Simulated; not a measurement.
Q: Charge is removed step by step from the 7s level of neutral uranium, starting from [Rn] 5f3 6d1 7s2. Method: scalar-relativistic Kohn-Sham, PBE, spin-unpolarised, spherical densities, finite nucleus; Fermi nuclear charge, rms radius 5.8571 fm; computed with a radial shooting solver on a logarithmic mesh with Libxc functionals. At the starting occupation the eigenvalue is -4.227 eV. Estimate the energy to remove one whole electron from this level, the eigenvalue at the end, and how far E(n) bends from a straight line.

A: Delta-SCF 6.697 eV; final eigenvalue -9.279 eV; the deviation from the straight line is -0.632 eV at 0.5 electron removed, the largest on the grid computed. Slater's transition state (half an electron removed) gives 6.676 eV. Integrating minus the eigenvalue over the occupation (Janak's theorem) gives 6.701 eV. In this scalar-relativistic scheme the density is built from large components alone, so the theorem holds only approximately. The mean slope of the eigenvalue, de/dn, is 5.05 eV per electron.

Cost: 9 timed runs behind this took 0.18 to 0.19 s of wall time each (median 0.19 s), on one thread (processor not recorded).
